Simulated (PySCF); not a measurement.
These compounds are isomers of formula C8H12.

A. SMILES C(CCC=C)=C1CC1
B. SMILES C=C/C=C\[C@H](C)C=C
C. SMILES C(CC/C=C/C=C)=C

Spectrum 1. $^{13}$C{$^{1}$H} NMR (computed): δ 147.5 (CH), 127.3 (C), 126.9 (CH), 123.4 (CH2), 41.0 (CH2), 35.6 (CH2), 4.8 (CH2), 3.7 (CH2).

Spectrum 2. $^{13}$C{$^{1}$H} NMR (computed): δ 147.8 (CH), 145.5 (CH), 144.1 (CH), 141.5 (CH), 122.3 (CH2), 120.7 (CH2), 39.6 (CH2), 39.2 (CH2).

Spectrum 3. $^{13}$C{$^{1}$H} NMR (computed): δ 150.3 (CH), 145.6 (CH), 139.8 (CH), 135.9 (CH), 125.0 (CH2), 118.0 (CH2), 39.6 (CH), 18.3 (CH3).

No relativistic terms, one conformer, no solvent, rapidly exchanging positions averaged. Geometry from GFN2-xTB; GIAO PBE0/pcSseg-1 shieldings; PySCF 2.14.0 with density-fitted response routines.

Referencing at the same level of theory: $^{13}$C (σ = 186.93 ppm) vs TMS. Shifts are as computed. Against solution values, carbons near 30 ppm lie about +3 ppm off and those near 130 ppm about +5 ppm (rms about the fit 2.1 ppm; single classes can miss by 10 ppm). Of 1328 compounds with measured shifts, 309 miss one by over three times the rms of a fit or turn the order of signals round; such compounds aren't used in these exercises. Signals without a measured value on file couldn't be tested in this way; 1H shifts scatter by 0.2 ppm about their fit, and single ones miss by 0.5 ppm.

Q: Which spectrum belongs to which compound?

A: 1–A, 2–C, 3–B.

- Spectrum 1 (A): 8 $^{13}$C signals; δC 147.5 is an alkene CH; δC 127.3 is a fully substituted alkene carbon.
- Spectrum 2 (C): 8 $^{13}$C signals; δC 147.8 is an alkene CH; δC 145.5 is an alkene CH.
- Spectrum 3 (B): 8 $^{13}$C signals; δC 150.3 is an alkene CH; δC 145.6 is an alkene CH.

Time and hardware: 3 timed runs behind this (PBE0/pcSseg-1 NMR shielding; inputs of 20 atoms) needed 28 to 48 s of wall time each, on one thread of Arm Neoverse N1 or Intel Xeon Platinum 8488C. The hosts were shared with other jobs.
